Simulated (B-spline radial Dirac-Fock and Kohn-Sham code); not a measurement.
**Compton profile of Bh⁷¹⁺**

System: the Bh⁷¹⁺ ion, configuration [Ar] 3d10 4s2 4p6 (predicted ground configuration).

Calculated with an atomic code on a B-spline grid, using the impulse approximation on Dirac-Fock orbitals of the configuration average with a finite nucleus. pz is in atomic units of momentum; subshell profiles are per electron, for a selection of subshells; open shells are spread over both j values by their weights.

| pz | J total | J 2s1/2 | J 3s1/2 | J 4p3/2 |
| --- | --- | --- | --- | --- |
| 0 | 1.054 | 0.0209 | 0.0451 | 0.0539 |
| 0.6 | 1.052 | 0.0209 | 0.0449 | 0.0539 |
| 0.8 | 1.050 | 0.0208 | 0.0448 | 0.0538 |
| 1 | 1.047 | 0.0208 | 0.0446 | 0.0538 |
| 1.2 | 1.045 | 0.0208 | 0.0444 | 0.0538 |
| 1.4 | 1.041 | 0.0208 | 0.0442 | 0.0538 |
| 1.6 | 1.037 | 0.0208 | 0.0439 | 0.0537 |
| 1.8 | 1.033 | 0.0207 | 0.0436 | 0.0536 |
| 2 | 1.028 | 0.0207 | 0.0433 | 0.0535 |
| 2.5 | 1.013 | 0.0206 | 0.0423 | 0.0530 |
| 3 | 0.9945 | 0.0205 | 0.0412 | 0.0521 |
| 4 | 0.9479 | 0.0203 | 0.0384 | 0.0492 |
| 5 | 0.8902 | 0.0199 | 0.0351 | 0.0443 |
| 7 | 0.7586 | 0.0191 | 0.0278 | 0.0305 |
| 10 | 0.5869 | 0.0173 | 0.0172 | 0.0124 |
| 15 | 0.4249 | 0.0138 | 0.00643 | 0.00589 |
| 20 | 0.3027 | 0.0102 | 0.00368 | 0.00463 |
| 30 | 0.1419 | 0.00454 | 0.00318 | 0.000746 |
| 40 | 0.07556 | 0.00172 | 0.00159 | 0.000457 |
| 60 | 0.02755 | 0.000497 | 0.000193 | 0.000247 |
| 100 | 0.007237 | 0.000404 | 9.95e-05 | 2.69e-05 |

J(0) = 1.054. The 4p3/2 subshell gives the largest part, 20 %.

Mean momentum ⟨p⟩ by subshell (a.u.): 1s1/2 155, 2s1/2 54.9, 2p1/2 70.1, 2p3/2 49.6, 3s1/2 26.7, 3p1/2 31.5, 3p3/2 25.6, 3d3/2 30.4, 3d5/2 28.9, 4s1/2 16.1, 4p1/2 18.1, 4p3/2 15.8.
